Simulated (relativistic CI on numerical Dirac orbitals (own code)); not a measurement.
One change at a time: Es XXXIX

Base calculation: Dirac-Coulomb-Breit CI, orbitals from a KLI potential per configuration, QED by a radiative potential, unscaled Slater integrals.

Configurations in the expansion (outside the closed core [Kr]): 4d10.4f14.5s, 4d10.4f14.5p, 4d10.4f14.5d, 4d10.4f13.5s2, 4d10.4f14.5f, 4d10.4f12.5s.5p2, 4d10.4f13.5s.5p, 4d10.4f14.5g, 4d10.4f13.5p2, 4d10.4f12.5s2.5p, 4d10.4f12.5s.5d2, 4d10.4f13.5p.5d, 4d10.4f13.5s.5d, 4d10.4f14.6s, 4d10.4f12.5s2.5d, 4d9.4f14.5s2. Levels of other configurations are missing.

Variants: (1) Breit term removed. Shifts of the energy above 4d10.4f14.5s 2S_1/2, in eV, for the lowest level and the first level of each name with at least 55 % of one term (blank where a level changes its place among those of its configuration and J or its character, or is not in the variant):

| Level | Base | Δ(1) |
| --- | --- | --- |
| 4d10.4f14.5s 2S_1/2 | 0.000 | 0.000 |
| 4d10.4f14.5p 2P°_1/2 | 83.851 | -0.963 |
| 4d10.4f14.5p 2P°_3/2 | 204.711 | +0.279 |
| 4d10.4f13.5s2 2F°_7/2 | 239.711 | -1.333 |
| 4d10.4f13.5s2 2F°_5/2 | 257.776 | -0.797 |
| 4d10.4f13.5s.5p 4G_5/2 | 332.060 | -1.734 |
| 4d10.4f14.5d 2D_3/2 | 333.136 | +0.482 |
| 4d10.4f14.5d 2D_5/2 | 355.604 | +0.994 |
| 4d10.4f13.5s.5p 4G_11/2 | 435.228 | -0.968 |
| 4d10.4f13.5s.5p 2D_3/2 | 436.894 | -1.066 |
| 4d10.4f13.5s.5p 4F_9/2 | 438.585 | -1.013 |
| 4d10.4f13.5s.5p 4D_1/2 | 451.852 | -0.547 |
| 4d10.4f13.5s.5p 4D_3/2 | 453.895 | -0.533 |
| 4d10.4f13.5s.5p 2F_5/2 | 469.114 | -0.502 |
| 4d10.4f14.5f 2F°_5/2 | 512.536 | +1.314 |
| 4d10.4f14.5f 2F°_7/2 | 518.290 | +1.490 |
| 4d10.4f13.5p2 4F°_9/2 | 524.586 | -1.957 |
| 4d10.4f13.5p2 2H°_11/2 | 526.170 | -1.835 |
| 4d10.4f13.5p2 2P°_3/2 | 526.198 | -1.977 |
| 4d10.4f13.5p2 2D°_5/2 | 527.384 | -1.971 |
| 4d10.4f13.5p2 2G°_9/2 | 529.507 | -1.892 |
| 4d10.4f13.5p2 4F°_3/2 | 541.464 | -1.439 |

At this charge energies of transitions that change n are usually good to better than 1 %, and those within a shell (Δn = 0) to a few per cent.

Ionisation energy from the two ground configurations alone: base 1526.37 eV; Breit term removed 1528.03 eV. The NIST ASD value (theoretical) is 1530 eV.

LS names give the leading component of a level, which can be under half, so a name can repeat, a term be missing and a line seem to break the LS rules.

Timing: of two timed runs behind this, the shorter needed 1.1 s of wall time and the longer 1.3 s, on one thread (processor not recorded).
